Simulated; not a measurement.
Species: Pr. Configuration: [Xe] 4f3 6s2. Calculated with a radial shooting solver on a logarithmic mesh with Libxc functionals: scalar-relativistic Kohn-Sham, BLYP, spin-polarised, spherical densities, finite nucleus; open shells are filled with parallel spins first (spin-orbit coupling, left out, can overturn this in heavy ions); Fermi nuclear charge, rms radius 4.8919 fm.

Radial electron density D(r) = 4 pi r^2 rho(r):

```
   r/bohr * D(r) (the largest magnitude, 102, reaches the edge; | marks zero)
 0.001349 |  *
 0.001583 |  *
 0.001843 |   *
 0.002146 |     *
 0.002518 |      *
 0.002932 |        *
 0.003413 |          *
 0.004005 |             *
 0.004662 |                *
 0.005471 |                   *
  0.00637 |                       *
 0.007415 |                           *
 0.008702 |                               *
  0.01013 |                                   *
  0.01179 |                                      *
  0.01384 |                                        *
  0.01611 |                                         *
  0.01891 |                                        *
  0.02201 |                                       *
  0.02562 |                                     *
  0.03007 |                                    *
  0.03501 |                                    *
  0.04108 |                                      *
  0.04782 |                                           *
  0.05568 |                                                *
  0.06534 |                                                     *
  0.07606 |                                                      *
  0.08855 |                                                   *
   0.1039 |                                              *
    0.121 |                                         *
    0.142 |                                       *
   0.1653 |                                          *
   0.1924 |                                              *
   0.2258 |                                              *
   0.2628 |                                        *
    0.306 |                             *
   0.3591 |                    *
    0.418 |                 *
   0.4906 |                  *
   0.5711 |                    *
   0.6648 |                  *
   0.7802 |              *
   0.9083 |         *
    1.066 |      *
    1.241 |    *
    1.445 |    *
    1.695 |   *
    1.973 |  *
    2.297 | *
    2.696 |*
    3.139 |*
    3.683 *
    4.288 *
    4.992 *
    5.858 *
    6.819 *
    7.939 *
    9.316 *
    10.85 *
    12.73 *
    14.82 *
```

D(r) has 4 maxima, at r = 0.0168, 0.0743, 0.208, 0.580 bohr, and minima at 0.0323, 0.137, 0.421 bohr, inside which lie 1.96, 11.14, 29.01 electrons.

Timing: the calculation behind this took 0.25 s (wall time) on one thread (processor not recorded).
